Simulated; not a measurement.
Which is lower?

Two relaxed structures of C2H4BO (charge -1), singlet (PBE0-D4/def2-TZVPD; forces vanish, vibrations not checked).

A:

B1  (-0.643, 1.089, -0.200)
C2  (0.329, 0.170, 0.407)
C3  (0.460, -1.176, -0.023)
O4  (1.228, -2.054, 0.393)
H5  (-1.372, 0.717, -1.100)
H6  (-0.766, 2.245, 0.157)
H7  (1.006, 0.454, 1.216)
H8  (-0.242, -1.444, -0.851)
(Å)

B:

B1  (-0.599, 1.201, -0.409)
C2  (-0.125, -0.122, -0.162)
C3  (0.269, -1.342, 0.062)
O4  (1.629, -1.724, 0.270)
H5  (-0.698, 1.644, -1.540)
H6  (-0.925, 1.944, 0.500)
H7  (1.622, -2.675, 0.406)
H8  (-0.389, -2.219, 0.118)
(Å)

Basis: def2-TZVPPD; cores frozen in the correlated methods. B3LYP uses VWN-RPA correlation.

**Question.** Which structure is lower at CCSD(T), and by how much? (To be estimated.)

**Answer.** The calculation gives: A, by 1.725 eV (electronic energy, against the other). By their contacts, A is C₂H₄BO ([BH2][CH][CH][O]), total charge -1 and B is C₂H₄BO ([BH2][C][CH][OH]), total charge -1.

All methods give the same order:

```json
{"method": "PBE-D4", "E(B) − E(A) (eV)": "1.696"}
{"method": "r2SCAN-D4", "E(B) − E(A) (eV)": "1.781"}
{"method": "PBE0-D4", "E(B) − E(A) (eV)": "1.771"}
{"method": "B3LYP-D4", "E(B) − E(A) (eV)": "1.763"}
{"method": "wB97M-V", "E(B) − E(A) (eV)": "1.738"}
{"method": "HF", "E(B) − E(A) (eV)": "2.000"}
{"method": "MP2", "E(B) − E(A) (eV)": "1.784"}
{"method": "CCSD", "E(B) − E(A) (eV)": "1.745"}
{"method": "CCSD(T)", "E(B) − E(A) (eV)": "1.725"}
```

The T1 diagnostic stays at or below 0.018.

Labels in which every atom is bracketed show which atoms are joined, not bond orders.

For scale, one of the runs: CCSD(T)/def2-TZVPPD, 219 basis functions, launched by `dft run in.yaml --threads 2 --pin off --events-out ev --progress --plain --max-ram 4352MiB`. Time: 98 s of wall clock on 2 CPU threads of an Arm Neoverse V1; the host was shared. Peak host memory: 3.5 GiB.
